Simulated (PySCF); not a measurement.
All of these have the formula C5H10GeO. Computed with TDDFT CAM-B3LYP/def2-SVPD, vertical, gas phase, core orbitals frozen in the response in PySCF 2.14.0, density-fitted response routines. Geometries: PBE0-D3(BJ)/def2-SVP; one conformer of each isolated species. Triplets are in the Tamm–Dancoff approximation. 'Strongest' means the level of largest summed f among the lowest 10 singlets; it needn't be the same kind of state in each. Relativistic effects are left out although some hold elements past zinc.

Problem. Rank by computed energy of the strongest computed level, highest first.
A. `OC[C@@H]1[GeH2][CH2]C=C1`
B. `CO[C@@H]1C=C[CH2][GeH2]1`
C. `C(C/C=C\[O][GeH3])=C`
D. `[GeH3][O]C12CC(C1)C2`
E. `[GeH3][O]C1CC(=C)C1`
F. `C=CC/C=C/[O][GeH3]`

Solution. D (8.58 eV), F (7.47 eV), B (7.28 eV), C (7.13 eV), E (6.85 eV), A (6.60 eV).

| SMILES | strongest (eV) | gap (eV) | S1 (eV) | f (strongest) | LUMO (eV) | S1 mainly |
| --- | --- | --- | --- | --- | --- | --- |
| [GeH3][O]C12CC(C1)C2 | 8.58 | 9.80 | 6.69 | 0.11 | 0.84 | H→L+1 (60%) |
| C=CC/C=C/[O][GeH3] | 7.47 | 8.43 | 5.66 | 0.38 | 0.74 | H→L (49%) |
| CO[C@@H]1C=C[CH2][GeH2]1 | 7.28 | 9.25 | 6.18 | 0.11 | 1.12 | H→L+1 (46%) |
| C=CC/C=C\[O][GeH3] | 7.13 | 8.57 | 5.78 | 0.13 | 0.62 | H→L (78%) |
| C=C1CC([O][GeH3])C1 | 6.85 | 9.30 | 6.65 | 0.31 | 0.88 | H-1→L+1 (38%) |
| OC[C@H]1C=C[CH2][GeH2]1 | 6.60 | 9.18 | 6.60 | 0.09 | 0.93 | H→L (68%) |

H and L stand for HOMO and LUMO.

- `[GeH3][O]C12CC(C1)C2`: Löwdin shares by element: HOMO oxygen 45%, carbon 36% or more (atoms not listed hold the other 19%); LUMO germanium 49%, hydrogen 36% or more (atoms not listed hold the other 15%).
- `C=CC/C=C/[O][GeH3]`: Löwdin shares by element: HOMO carbon 63% or more, oxygen 22%; LUMO germanium 47%, hydrogen 36% or more (atoms not listed hold the other 17%).
- `CO[C@@H]1C=C[CH2][GeH2]1`: Löwdin shares by element: HOMO oxygen 31%, carbon 26% or more, germanium 12% (atoms not listed hold the other 32%); LUMO germanium 40%, hydrogen 16% or more, carbon 7% or more (atoms not listed hold the other 37%).
- `C=CC/C=C\[O][GeH3]`: Löwdin shares by element: HOMO carbon 65% or more, oxygen 20%; LUMO germanium 35%, hydrogen 19% or more, oxygen 9% (atoms not listed hold the other 37%).
- `C=C1CC([O][GeH3])C1`: Löwdin shares by element: HOMO carbon 80% or more (atoms not listed hold the other 20%); LUMO germanium 48%, hydrogen 36% or more (atoms not listed hold the other 17%).
- `OC[C@H]1C=C[CH2][GeH2]1`: Löwdin shares by element: HOMO carbon 79% or more (atoms not listed hold the other 21%); LUMO oxygen 21%, germanium 15%, carbon 12% or more, hydrogen 10% or more (atoms not listed hold the other 42%).

Without π bonds the low states are Rydberg-like; a valence basis with one diffuse set may place them up to an eV too high.

Cost: 6 timed runs behind this (TDDFT CAM-B3LYP/def2-SVPD; inputs of 17 atoms) needed 2.9 to 4.2 min of wall time each (median 3.8 min), on one thread of Arm Neoverse V1 or Arm Neoverse V2. The hosts were shared with other jobs, which can slow a run.
